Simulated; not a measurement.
## Abstraction of Cl: SiH2(SiH3)Cl + GeHCl2 → SiH3(SiH2) + GeHCl3

Species: SiH2(SiH3)Cl, singlet; GeHCl2 `[Cl][GeH][Cl]`, doublet; SiH3(SiH2), doublet; GeHCl3 `[Cl][GeH]([Cl])[Cl]`, singlet. A radical takes Cl: the energy is the difference in strength between the Si–Cl bond broken and the Ge–Cl bond made.

Shapes, held fixed at every level: PBE0-D4/def2-TZVP. Programs: an electronic-structure code. The zero-point and thermal change to 298 K, harmonic and unscaled (PBE0-D4/def2-TZVP), is -1.8 kJ/mol.

**Question.** Estimate ΔH(298 K) of this reaction.

**Answer.** The highest level, CCSD(T)/def2-TZVPP, gives ΔH(298 K) = +34.0 kJ/mol; the levels span +23.5 to +48.6. The column of differences is taken from that level and isn't an error. No measured value is set beside it here. Open shells run unrestricted. Relativity is left out for Ge. Outer-core shells of Ge are correlated in most correlated rows, in sets that cover them unevenly. Core time is wall time times threads, on shared x86 and Arm servers, and rough.

| level | kind | ΔH(298 K) (kJ/mol) | less CCSD(T)/def2-TZVPP | core time (sum over the molecules) |
| --- | --- | --- | --- | --- |
| MP2/def2-TZVPP | perturbation theory | +33.7 | -0.3 | – |
| SPW92/def2-TZVPP | LDA | +48.6 | +14.6 | 14 s |
| PBE-D4/def2-TZVPP | GGA | +47.5 | +13.5 | 26 s |
| BHLYP-D4/def2-TZVPP | global hybrid | +46.8 | +12.8 | 36 s |
| PBE0-D4/def2-TZVPP | global hybrid | +42.2 | +8.2 | 37 s |
| CCSD(T)/def2-SVP | coupled cluster or CI | +23.6 | -10.4 | 32 s |
| CCSD/def2-SVP | coupled cluster or CI | +23.5 | -10.5 | – |
| CCSD(T)/def2-TZVPP | coupled cluster or CI | +34.0 | 0.0 | 5.9 min |

Time and hardware: 28 timed runs behind this (inputs of 4 to 8 atoms) took 1.2 s to 2.7 min of wall time each (median 4.5 s), on 2 threads (processor not recorded), plus one NVIDIA H100 GPU for one of the runs. Among them: PBE-D4/def2-TZVPP single point (4 runs), 2.4 to 4 s each on 2 threads; PBE0-D4/def2-TZVP vibrational analysis (4 runs), 69 s to 2.7 min each on 2 threads. Each time covers all that its run computed. Some GPUs were shared, and the program was a development build.
